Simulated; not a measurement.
`[Cl][GeH]1[NH]C[O]1` and `[NH2][GeH]1[NH]C[O]1` differ in one atom or group.

PBE0-D4/def2-TZVP geometries, multiplicity 1. Each molecule was computed in one conformer, which needn't be the lowest.

Scalar relativity is left out up to krypton.

```tsv
property	`[Cl][GeH]1[NH]C[O]1`
LUMO energy (PBE0/def2-TZVPP) / eV	-0.44
HOMO energy (PBE/def2-TZVPP) / eV	-5.95
HOMO–LUMO gap (ωB97M-V/def2-TZVPP) / eV	11.08
HOMO–LUMO gap (PBE/def2-TZVPP) / eV	4.63
LUMO energy (B3LYP/def2-TZVPP) / eV	-0.70
LUMO energy (ωB97M-V/def2-TZVPP) / eV	1.38
```

(1) What does the change do to each property? (Best estimate.)

## Answers

(1) The calculation gave: 
| property | `[NH2][GeH]1[NH]C[O]1` | shift |
| --- | --- | --- |
| LUMO energy (PBE0/def2-TZVPP) / eV | 0.44 | 0.88 |
| HOMO energy (PBE/def2-TZVPP) / eV | -5.37 | 0.58 |
| HOMO–LUMO gap (ωB97M-V/def2-TZVPP) / eV | 11.30 | 0.22 |
| HOMO–LUMO gap (PBE/def2-TZVPP) / eV | 4.94 | 0.31 |
| LUMO energy (B3LYP/def2-TZVPP) / eV | 0.16 | 0.86 |
| LUMO energy (ωB97M-V/def2-TZVPP) / eV | 2.17 | 0.79 |

With PBE0 the HOMO rises by 0.58 eV and the LUMO rises by 0.88 eV, so the gap widens by about 0.30 eV. PBE moves the HOMO by 0.58 eV and ωB97M-V by 0.57 eV.

B3LYP here is the variant with VWN-RPA as its local correlation; programs differ in this.

Positive LUMOs are unbound, so they and the gaps depend on the basis.

Wall times of runs on species here (9 to 11 atoms): PBE0-D4/def2-TZVPP single point (2 runs), 3.3 to 4.5 s each; B97M-V/def2-TZVPP single point, 11 s; wB97M-V/def2-TZVPP single point (2 runs), 13 to 15 s each; PBE0-D4/def2-TZVP relaxation (2 runs), 37 s each; PBE0-D4/def2-TZVP vibrational analysis, 3.7 min. They ran on 4 threads of Arm Neoverse V1 or Intel Xeon Platinum 8259CL. The hosts were shared, and the program was a development build.
